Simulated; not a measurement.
C₂H₁₀O₅Si₂Zr⁺, that is (OMe)2Zr(OSiH2)2O with one electron fewer. The state is a doublet with charge 1. Geometry PBE-D4/def2-SVP; atoms count from 1.

```xyz
20

Zr   -0.065   -0.362    0.080
O     0.662   -1.870   -0.945
C     1.227   -2.894   -1.695
O    -1.172   -1.020    1.561
C    -1.960   -1.419    2.634
O    -1.024    0.917   -1.061
Si   -0.823    2.538   -1.469
O     0.540    3.113   -0.667
Si    1.696    2.499    0.391
O     1.331    0.882    0.681
H     1.169   -2.656   -2.783
H     0.630   -3.831   -1.559
H     2.277   -3.089   -1.395
H    -1.485   -1.155    3.603
H    -2.983   -0.987    2.558
H    -2.081   -2.532    2.610
H    -0.584    2.661   -2.945
H    -2.010    3.328   -1.003
H     1.616    3.274    1.673
H     3.039    2.603   -0.270
```

In the def2 sets Zr takes a core potential; there is no spin–orbit coupling.

Problem. Estimate the Mulliken populations from the PBE0/def2-TZVP orbitals of the program.

Solution. 
```csv
atom,charge (e),spin (α − β),d electrons
Zr1,1.79,-0.10,1.76
O2,-0.47,0.32,–
C3,-0.22,0.01,–
O4,-0.47,0.32,–
C5,-0.22,0.01,–
O6,-0.61,0.03,–
Si7,0.47,0.00,–
O8,-0.37,0.06,–
Si9,0.47,0.00,–
O10,-0.61,0.03,–
H11,0.19,0.03,–
H12,0.19,0.05,–
H13,0.17,0.00,–
H14,0.18,0.01,–
H15,0.18,0.02,–
H16,0.19,0.06,–
H17,0.03,0.04,–
H18,0.03,0.04,–
H19,0.03,0.04,–
H20,0.03,0.04,–
```
Mulliken values depend strongly on the basis.

Problem. Where does the spin sit?

Solution. Summed by element: Zr -0.10, O 0.77, C 0.02, Si 0.00, H 0.32, of 1 unpaired in all. Largest on single atoms: O2 0.32, O4 0.32, Zr1 -0.10.

Problem. And the Mayer bond orders between heavy atoms (over 0.3)?

Solution. Zr1–O2 0.76 (1.96 Å); Zr1–O4 0.76 (1.96 Å); Zr1–O6 0.93 (1.96 Å); Zr1–O10 0.93 (1.96 Å); O2–C3 0.96 (1.39 Å); O4–C5 0.96 (1.39 Å); O6–Si7 1.09 (1.68 Å); Si7–O8 1.13 (1.68 Å); O8–Si9 1.13 (1.68 Å); Si9–O10 1.09 (1.68 Å).
